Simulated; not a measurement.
`[CH3][Al]([OH])[AlH2]` + `C/C=C\C` → `C/C=C\CC` + `[OH][AlH][AlH2]` at 500 K and 1 bar (formal exchange of groups at a C–Al bond).

Program: an electronic-structure code. Geometries: PBE0-D4/def2-TZVP. ΔE: electronic, gas phase. CCSD(T)/CBS is the MP2 limit (def2-TZVPP, def2-QZVPP) plus CCSD(T) − MP2 in def2-TZVPP, frozen cores. Double bonds are as drawn, so ΔE can hold a change between cis and trans. One conformer a species, not always the lowest.

| species | CCSD(T)/CBS energy (Eh) | H − E (kJ/mol) | S (J/(mol·K)) |
| --- | --- | --- | --- |
| `[CH3][Al]([OH])[AlH2]` | -600.90874 | 216.2 | 450.8 |
| `C/C=C\C` | -157.00876 | 322.3 | 350.3 |
| `C/C=C\CC` | -196.26940 | 406.4 | 401.5 |
| `[OH][AlH][AlH2]` | -561.63147 | 128.2 | 376.8 |

H − E and S are ideal-gas, rigid-rotor, harmonic terms from PBE0-D4/def2-TZVP, for one conformer and one mirror image of each species. 1 Eh = 2625.50 kJ/mol, R = 8.31446 J/(mol·K).

Problem. By hand: ΔE, ΔH, ΔS and ΔG.

Solution. ΔE = (-196.26940) + (-561.63147) − (-600.90874) − (-157.00876) = 0.01663 Eh = 43.7 kJ/mol. Δ(H − E) = 406.4 + 128.2 − 216.2 − 322.3 = -3.9, so ΔH = 39.8 kJ/mol. ΔS = 401.5 + 376.8 − 450.8 − 350.3 = -22.8 J/(mol·K). ΔG = 39.8 − 500 × (-22.8)/1000 = 51.2 kJ/mol.

Problem. By hand: the equilibrium constant, and the temperature at which ΔG would vanish if ΔH and ΔS stayed fixed.

Solution. log₁₀ K = −ΔG/(RT ln 10) = -5.3. ΔH and −TΔS have one sign here, so there is no such temperature.

ΔH outweighs TΔS. A doubt of 5 kJ/mol in ΔE shifts log₁₀ K by 0.5 here. Other conformers and mirror images would add mixing entropy, several J/(mol·K) or more a flexible species. Modes under 60 cm⁻¹, often nearly free rotors, make the harmonic entropy too high. These are equilibria of isolated gas molecules and say nothing of rates. Largest T1 diagnostic: 0.013 (customary marks: 0.02 for closed shells, 0.045 for open ones).

Wall times of runs on species here (7 to 15 atoms): PBE0-D4/def2-TZVPP single point (4 runs), 1.8 to 3.9 s each; MP2/def2-QZVPP single point (4 runs), 11 to 34 s each; PBE0-D4/def2-TZVP relaxation (4 runs), 21 s to 3.6 min each; CCSD(T)/def2-TZVPP single point (4 runs), 18 s to 6.7 min each; PBE0-D4/def2-TZVP vibrational analysis (4 runs), 55 s to 4.2 min each. They ran on 2 to 4 threads of various Arm Neoverse and Intel Xeon processors. The hosts were shared, and the program was a development build.
